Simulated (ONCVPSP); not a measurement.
# americium (Am): one change to an ONCV potential, before and after

* Element: Am
* Generator: ONCVPSP 4.0.1
* Type: optimised norm-conserving Vanderbilt (ONCV)
* Functional: revPBE
* Relativity: scalar-relativistic
* Frozen core: [Xe] 4f14 5d10
* Valence charge: 17
* Reference configuration: 5f7 6s2 6p6 7s1 7p1
* Partial waves: 6s+7s: rc 2.25 bohr, ncon 3, nbas 7, qcut 4.3 1/bohr, 2 projectors; 6p+7p: rc 2.80 bohr, ncon 4, nbas 8, qcut 4.7 1/bohr, 2 projectors; d scattering state at 0.04 Ha: rc 2.10 bohr, ncon 3, nbas 8, qcut 5.4 1/bohr, 1 projector; 5f: rc 1.55 bohr, ncon 5, nbas 10, qcut 10.8 1/bohr, local
* Local potential: the f channel
* Core correction: Teter function, fcfact 1.75, rcfact 1.6

In the d channel the program set the typed energies aside and used 0.050 Ha.

All-electron outer shells of the reference configuration (revPBE, scalar-relativistic, ld1.x):

```
shell  level (eV)  outermost node (bohr)  outermost maximum (bohr)
   5d     -112.71                   0.41                      0.75
   6s      -52.44                   0.73                      1.26
   6p      -24.48                   0.83                      1.52
   7s       -4.77                   1.65                      3.35
   5f       -4.10                   0.41                      0.96
   7p       -1.64                   2.13                      5.06
```

Change: core correction polynomial model core, fcfact 0.65.

Cutoffs: the cutoffs (Ha) at which the residual kinetic energy of the hardest occupied pseudo-wave falls to 1 and 0.1 mHa per electron; they do not see the model core or the augmentation charge, which bear on the density cutoff. Errors are all-electron minus pseudo energies relative to the spin-unpolarised reference configuration.

Q: What does the change do?

A: The potential gets neither clearly harder nor softer (48 Ha and 54 Ha → 48 Ha and 54 Ha); both files keep a bound ghost (d, p, s); the errors of the 4 common tests hardly move. A model core, the more so a compact one, raises the density cutoff, which this test does not measure.

| quantity | base | changed |
| --- | --- | --- |
| cutoff, loose | 48 Ha | 48 Ha |
| cutoff, tight | 54 Ha | 54 Ha |
| bound ghosts | s, p, d | s, p, d |
| GHOST(+) flags under 300 eV | none | none |
| error for 5f7 6s2 6p6 7s2 7p0, meV [ΔE -3.02 eV] | +1.9 | +2.1 |
| error for 5f7 6s2 6p6 7s1 7p0, meV [ΔE 3.28 eV] | -2.5 | -2.4 |
| error for 5f7 6s2 6p6 7s0 7p0, meV [ΔE 15.02 eV] | -10 | -9.5 |
| error for 5f7 6s2 6p6 6d1 7s0 7p0, meV [ΔE 5.62 eV] | -49 | -49 |
| s: phases at 2.28 bohr within 0.05 rad from the reference energy up to (Ha; the scan ends near 5) | 3.6 | 3.6 |
| p: phases at 2.83 bohr within 0.05 rad from the reference energy up to (Ha; the scan ends near 5) | 3.7 | 3.7 |
| d: phases at 2.13 bohr within 0.05 rad from the reference energy up to (Ha; the scan ends near 5) | 3.9 | 3.9 |
| f: phases at 1.58 bohr within 0.05 rad from the reference energy up to (Ha; the scan ends near 5) | 2.4 | 2.4 |
| rms error of d²Exc/dni dnj with the model core, mHa | 1.80 | 1.45 |

 A true bound ghost makes a file unfit for plane-wave use even where its test errors are small: the radial tests pick states by their node count and pass the ghost by.

The phases are scanned on a grid, which can step over a narrow ghost, so a range of agreement may be shorter than given.

Timing: two timed runs behind this took 8.2 s of wall time each, on one thread (processor not recorded).
